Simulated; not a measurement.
Reaction (substitution at a C–C bond): `CC[O][InH2]` + `OB(F)O[SiH3]` → `COB(F)O[SiH3]` + `C[O][InH2]`

Computed with an electronic-structure code on PBE0-D4/def2-TZVP structures; ΔE is electronic, products minus reactants. CBS: MP2 limit from def2 TZ/QZ plus the TZ coupled-cluster correction, frozen cores. DFT in def2-TZVPP. Elements past krypton have def2 core potentials. For In outer-core shells are correlated without core-valence functions, which leaves a few kJ/mol of doubt a bond. One conformer a species, not always the lowest.

`CC[O][InH2]`:

```xyz
11

C    -0.453    0.751    0.980
C     0.791    0.832    0.121
O     0.941   -0.192   -0.817
In   -0.239   -1.719   -1.288
H    -0.478   -0.180    1.556
H    -0.483    1.583    1.689
H    -1.362    0.798    0.372
H     0.796    1.797   -0.407
H     1.675    0.836    0.776
H     0.540   -2.609   -2.517
H    -1.727   -1.897   -0.465
```

`OB(F)O[SiH3]`:

```xyz
9

O    -1.697   -0.082   -0.472
B    -1.046   -0.174    0.718
F    -1.736   -0.369    1.844
O     0.296   -0.072    0.787
Si    1.448    0.165   -0.378
H    -2.650   -0.170   -0.393
H     2.752    0.185    0.322
H     1.219    1.460   -1.066
H     1.415   -0.943   -1.363
```

`COB(F)O[SiH3]`:

Cartesian coordinates in Å:
```
C -1.815 -1.109 -0.631
O -0.638 -0.375 -0.353
B -0.160 -0.194 0.899
F -0.789 -0.708 1.957
O 0.972 0.516 1.102
Si 1.970 1.271 0.020
H -2.278 -1.489 0.281
H -1.563 -1.946 -1.283
H -2.520 -0.458 -1.150
H 2.538 0.285 -0.932
H 3.056 1.890 0.814
H 1.227 2.317 -0.725
```

`C[O][InH2]`:

```xyz
8

C    -1.277    0.153   -0.068
O    -0.142    0.382    0.715
In    1.694   -0.157    0.182
H    -2.005   -0.458    0.482
H    -1.065   -0.364   -1.016
H    -1.768    1.103   -0.317
H     1.722   -0.932   -1.345
H     2.841    0.273    1.365
```

```tsv
level	ΔE (kJ/mol)
BHLYP-D4	57.4
r2SCANh	62.4
```

Problem. What does CCSD(T)/CBS give? (Estimate.)

Solution. The calculation gave: +65.6 kJ/mol. The listed levels differ from it by -8.2, -3.2 kJ/mol.

Largest T1 diagnostic among the species: 0.017.

In def2-TZVPP, CCSD(T) changes the Hartree–Fock value by +11.4 kJ/mol (the triples alone add +1.0 kJ/mol) and MP2 changes it by +16.7 kJ/mol. From BLYP to BHLYP (50 % exact exchange), in def2-TZVPP and without D4, ΔE moves by +4.5 kJ/mol. At CCSD(T), def2-SVP lies −5.2 kJ/mol from the extrapolated value and def2-TZVPP −2.9 kJ/mol.

CCSD(T)/CBS has its own doubt, a few kJ/mol and more with outer-core shells, so smaller differences from it don't rank the levels.

Wall-clock times of runs on species here (8 to 12 atoms): PBE0-D4/def2-TZVPP single point (4 runs), 1.4 to 6 s each on 2 to 4 threads; BHLYP-D4/def2-TZVPP single point (4 runs), 1.6 to 7 s each on 2 to 4 threads; CCSD(T)/def2-SVP single point (4 runs), 1.8 to 11 s each on 2 to 4 threads; PBE0-D4/def2-TZVP relaxation (4 runs), 12 to 56 s each on 2 to 4 threads; CCSD(T)/def2-TZVPP single point (4 runs), 32 s to 5.4 min each on 2 to 4 threads, plus one NVIDIA H100 GPU for one of the runs; PBE0-D4/def2-TZVP vibrational analysis (4 runs), 48 s to 5.3 min each on 2 to 4 threads. They ran on Arm Neoverse V1 or Arm Neoverse V2 (where recorded). Some hosts and some GPUs were shared, and the program was a development build.
